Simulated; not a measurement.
Problem. The mean radii <r> (bohr) of the occupied orbitals of an atom or ion are listed with their occupations. All-electron calculation, scalar-relativistic Kohn-Sham, PBE, spin-polarised, spherical densities, finite nucleus; Fermi nuclear charge, rms radius of each element as measured or else 0.836 A^(1/3) + 0.57 fm. Program: a radial shooting solver on a logarithmic mesh with Libxc functionals.

| orbital | occ. | <r> |
|---|---|---|
| 1s up | 1 | 0.01280 |
| 1s down | 1 | 0.01280 |
| 2s up | 1 | 0.05349 |
| 2s down | 1 | 0.05344 |
| 2p up | 3 | 0.05035 |
| 2p down | 3 | 0.05029 |
| 3s up | 1 | 0.1336 |
| 3s down | 1 | 0.1338 |
| 3p up | 3 | 0.1368 |
| 3p down | 3 | 0.1370 |
| 3d up | 5 | 0.1230 |

Name the element and its charge. Open shells, if any, are filled with parallel spins first.

Solution. Z = 96, curium, charge +73: Cm73+ in [Ar] 3d5. The 1s radius gives Z: for a bare nucleus <r> = (2 gamma + 1)/(2Z) with gamma = sqrt(1 - (Z/c)^2), 0.01264 bohr for Z = 96, and screening makes it slightly larger (0.01280 here). The occupations add up to 23, and the charge is Z minus that.

Timing: the calculation behind this needed 0.12 s (wall time) on one thread (processor not recorded).
